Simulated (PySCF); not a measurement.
These are PySCF with PBE-D3(BJ)/def2-TZVP // TPSS-D3(BJ)/def2-SVP values and carry that method's errors. Gas-phase values, no solvent. 

Reference species: [Cu(CO)(CH3)] (neutral, multiplicity 1).

```json
{
  "HOMO": "-5.66 eV",
  "mean_distance_from_the_central_atom_to_its_bonded_neighbours": "1.875 Å",
  "coordination_number": "2"
}
```

Changed species: [Cu(NH3)(F)] (L = NH3, X = F; the reference has L = CO, X = CH3).

### Question
Give the shifts of the HOMO, mean distance from the central atom to its bonded neighbours and coordination number.

### Answer
the HOMO goes up by 0.78 eV, to -4.88 eV; the mean distance from the central atom to its bonded neighbours drops by 0.045 Å, to 1.830 Å; the coordination number hardly moves.
